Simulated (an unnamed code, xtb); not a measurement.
Redistribution: C3H9Ga + C2H6O → GaH(CH3)2 + C3H8O

Species: C3H9Ga `C[CH2][GaH][CH3]`, singlet; C2H6O (ethanol) `CCO`, singlet; GaH(CH3)2, singlet; C3H8O (1-propanol) `CCCO`, singlet. The partners trade CH3 for H; both sit on C, so the bond types are kept.

Shapes, held fixed at every level: PBE0-D4/def2-TZVP. Flexible molecules stand in one conformer, not always the lowest. Programs: unnamed code, xtb 6.7.1. Electronic energies: no zero-point or thermal term.

Estimate ΔE of this reaction.

The highest level, CCSD(T)/def2-TZVPP, gives ΔE = -13.8 kJ/mol; the levels span -14.8 to -11.4. The column of differences is taken from that level and isn't an error. No measured value is set beside it here. Relativity is left out for Ga unless named. Correlated rows may include outer-core shells of Ga, which these sets cover unevenly.

```csv
level,kind,ΔE (kJ/mol),less CCSD(T)/def2-TZVPP
GFN0-xTB,semi-empirical,-13.3,+0.5
HF/def2-SVP,Hartree–Fock,-14.8,-1.0
SPW92/def2-TZVPP,LDA,-13.8,0.0
B3LYP-D4/def2-TZVPP,global hybrid,-11.4,+2.4
BHLYP-D4/def2-TZVPP,global hybrid,-12.7,+1.1
r2SCAN0-D4/def2-TZVPP,global hybrid,-14.4,-0.6
MP2/def2-SVP,perturbation theory,-13.6,+0.2
CCSD/def2-TZVPP,coupled cluster or CI,-14.1,-0.3
CCSD(T)/def2-TZVPP,coupled cluster or CI,-13.8,0.0
```

The unnamed code was a development build.
